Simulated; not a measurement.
# Match the barriers

Saddle point of C2H10OSi, closed shell (C₂H₈Si (CC[SiH3]) + H₂O → SiH₄O ([OH][SiH3]) + C₂H₆ (CC); bonds formed: Si1–O8, C2–H7; bonds broken: Si1–C2, H7–O8), PBE0-D4/def2-TZVP structure:

Si1  (-0.679, 0.779, 1.019)
C2  (-0.163, -0.800, -0.427)
C3  (0.449, -0.217, -1.689)
H4  (-1.251, 1.419, -0.214)
H5  (-0.170, 2.029, 1.680)
H6  (-1.817, 0.198, 1.766)
H7  (0.544, -0.594, 0.788)
O8  (0.715, -0.175, 1.883)
H9  (0.263, -1.801, -0.241)
H10  (-1.232, -1.001, -0.545)
H11  (-0.006, 0.745, -1.939)
H12  (1.524, -0.052, -1.575)
H13  (0.314, -0.876, -2.551)
H14  (1.508, 0.346, 2.045)
(Å)

Program: an electronic-structure code. Basis: def2-TZVPP, with def2-QZVPP for the basis limit. Cores are frozen in the correlated methods. Extrapolation: Hartree–Fock as exp(−7.88 √X), correlation as X^−2.97. Four methods, as single points on the PBE0-D4 structures, gave these electronic barriers from the start structure: 1.939, 2.020, 2.354, 2.937 eV.

Problem. The methods were, in alphabetical order, BHLYP-D4, BLYP-D4, HF, r2SCAN-D4. Which gave which? (A judgement: the text doesn't fix the answer.)

Solution. By the calculation: r2SCAN-D4 1.939; BLYP-D4 2.020; BHLYP-D4 2.354; HF 2.937 eV. For comparison, CCSD(T) at an estimated basis limit (MP2 extrapolated from triple and quadruple zeta, plus CCSD(T) − MP2 in triple zeta) gives 2.179 eV.

T1 diagnostic: at most 0.011.

Labels in which every atom is bracketed show which atoms are joined, not bond orders.

For scale, one of the runs: CCSD(T)/def2-TZVPP, 275 basis functions, launched by `dft run in.yaml --threads 8 --pin off --events-out ev --progress --plain --max-ram 19148MiB`. The run took 100 s on 8 CPU threads of an Arm Neoverse V1 (shared host), with 7.6 GiB of host memory at its peak.
